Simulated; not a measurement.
`CC(C)[NH][Hf]([Cl])([Cl])[Cl]` + HCl → `[Cl][Hf]([Cl])([Cl])[Cl]` + `CC(C)N` at 500 K and 1 bar (ligand exchange at the Hf–N bond).

Gas-phase electronic energies from the program, PBE0-D4/def2-TZVP geometries. CCSD(T)/CBS is the MP2 limit (def2-TZVPP, def2-QZVPP) plus CCSD(T) − MP2 in def2-TZVPP, frozen cores. This one scheme is used for every species. def2 core potentials past Kr. For Hf outer-core shells are correlated without core-valence functions, which leaves a few kJ/mol of doubt a bond. Each species was taken in one conformer, which may not be the lowest.

| species | CCSD(T)/CBS energy (Eh) | H − E (kJ/mol) | S (J/(mol·K)) |
| --- | --- | --- | --- |
| `CC(C)[NH][Hf]([Cl])([Cl])[Cl]` | -1601.20172 | 373.8 | 592.1 |
| HCl | -460.38127 | 32.5 | 201.9 |
| `[Cl][Hf]([Cl])([Cl])[Cl]` | -1887.32756 | 55.9 | 427.9 |
| `CC(C)N` | -174.28253 | 357.8 | 357.5 |

H − E and S are ideal-gas, rigid-rotor, harmonic terms from PBE0-D4/def2-TZVP, for one conformer and one mirror image of each species. 1 Eh = 2625.50 kJ/mol, R = 8.31446 J/(mol·K).

Task: By hand: ΔE, ΔH, ΔS and ΔG.

Result: ΔE = (-1887.32756) + (-174.28253) − (-1601.20172) − (-460.38127) = -0.02710 Eh = -71.2 kJ/mol. Δ(H − E) = 55.9 + 357.8 − 373.8 − 32.5 = 7.4, so ΔH = -63.8 kJ/mol. ΔS = 427.9 + 357.5 − 592.1 − 201.9 = -8.6 J/(mol·K). ΔG = -63.8 − 500 × (-8.6)/1000 = -59.5 kJ/mol.

Task: By hand: the equilibrium constant, and the temperature at which ΔG would vanish if ΔH and ΔS stayed fixed.

Result: log₁₀ K = −ΔG/(RT ln 10) = 6.2. ΔG = 0 at ΔH/ΔS = 7419 K, far beyond where these terms or the molecules hold.

The number of gas molecules stays the same, so ΔS is small and ΔH decides. A doubt of 5 kJ/mol in ΔE shifts log₁₀ K by 0.5 here. Other conformers and mirror images would add mixing entropy, several J/(mol·K) or more a flexible species. Modes under 60 cm⁻¹, often nearly free rotors, make the harmonic entropy too high. These are equilibria of isolated gas molecules and say nothing of rates. Largest T1 diagnostic: 0.014 (customary marks: 0.02 for closed shells, 0.045 for open ones).

Wall times of runs on species here (2 to 16 atoms): CCSD(T)/def2-QZVPP single point, 0.95 s on 2 threads; MP2/def2-QZVPP single point (3 runs), 13 to 19 s each on 4 to 5 threads, plus one NVIDIA H100 GPU for one of the runs; PBE0-D4/def2-TZVP relaxation (4 runs), 0.65 to 56 s each on 2 to 5 threads, plus one NVIDIA H100 GPU for one of the runs; PBE0-D4/def2-TZVP vibrational analysis (4 runs), 1.5 s to 3.8 min each on 2 to 5 threads, plus one NVIDIA H100 GPU for one of the runs. They ran on various AMD EPYC and Arm Neoverse processors (where recorded). Some hosts and some GPUs were shared with other jobs. The program was a development build.
